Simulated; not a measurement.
Reactions of `[F][GeH]([AlH2])[SiH3]`.

Computed with an electronic-structure code on PBE0-D4/def2-TZVP structures; ΔE is electronic, products minus reactants. CCSD(T)/CBS adds triple-zeta CCSD(T) − MP2 to the extrapolated MP2 energy (def2 sets, frozen cores). This one scheme is used for every species. DFT in def2-TZVPP. B3LYP here is the variant with VWN-RPA as its local correlation; programs differ in this. For Ga, Ge, Se outer-core shells are correlated without core-valence functions, which leaves a few kJ/mol of doubt a bond. Scalar relativity is left out up to krypton. Each species was taken in one conformer, which may not be the lowest. Close contacts that the SMILES don't draw, and that count in the energies: H···Al 2.00 Å in `C[SiH]([AlH2])N[SiH3]`; S···Al 2.57 Å in `C=[C]([AlH2])[SiH2]S`.

```csv
reaction,PBE-D4 (kJ/mol),B3LYP-D4 (kJ/mol),CCSD/CBS(def2) (kJ/mol),r2SCAN-D4 (kJ/mol),CCSD(T)/CBS(def2) (kJ/mol)
`[F][GeH]([AlH2])[SiH3]` + `NC(=O)S` → `O=C(S)N[SiH3]` + `[F][GeH2][AlH2]`,-15,-30,-36,-26,-35
`[F][GeH]([AlH2])[SiH3]` + `[NH2][Al]([NH2])[OH]` → `[NH2][Al]([NH2])[O][SiH3]` + `[F][GeH2][AlH2]`,-70,-94,-97,-90,-93
`[F][GeH]([AlH2])[SiH3]` + `[SiH3][GaH][SH]` → `[SiH3][S][GaH][SiH3]` + `[F][GeH2][AlH2]`,-30,-36,-41,-36,-41
`[F][GeH]([AlH2])[SiH3]` + `SBS` → `[AlH2][S]BS` + `[F][GeH2][SiH3]`,-69,-74,-77,-76,-79
`[F][GeH]([AlH2])[SiH3]` + `CB(O)S` → `CB(S)O[SiH3]` + `[F][GeH2][AlH2]`,-43,-66,-68,-58,-65
`[F][GeH]([AlH2])[SiH3]` + `C[SeH]` → `C[Se][AlH2]` + `[F][GeH2][SiH3]`,-88,-93,-98,-97,-98
`[F][GeH]([AlH2])[SiH3]` + `C[SiH2]N[SiH3]` → `C[SiH]([AlH2])N[SiH3]` + `[F][GeH2][SiH3]`,11,24,26,17,22
`[F][GeH]([AlH2])[SiH3]` + `C=C[SiH2]S` → `C=[C]([AlH2])[SiH2]S` + `[F][GeH2][SiH3]`,-7,-2,1,-11,-4
`[F][GeH]([AlH2])[SiH3]` + `[SiH3][SeH]` → `[AlH2][Se][SiH3]` + `[F][GeH2][SiH3]`,-96,-101,-108,-106,-108
`[F][GeH]([AlH2])[SiH3]` + `[OH][GeH]([F])[F]` → `[F][GeH]([F])[O][SiH3]` + `[F][GeH2][AlH2]`,-52,-76,-81,-70,-78
```

Largest T1 diagnostic: 0.015, for `NC(=O)S`.

Wall-clock times of runs on species here (6 to 15 atoms): PBE-D4/def2-TZVPP single point (23 runs), 1.1 to 7.5 s each on 2 to 4 threads, plus one NVIDIA H100 GPU for one of the runs; PBE0-D4/def2-TZVP vibrational analysis (19 runs), 33 s to 3.7 min each on 2 to 4 threads. They ran on various AMD EPYC, Arm Neoverse and Intel Xeon processors (where recorded). Some hosts and some GPUs were shared with other jobs. The program was a development build.
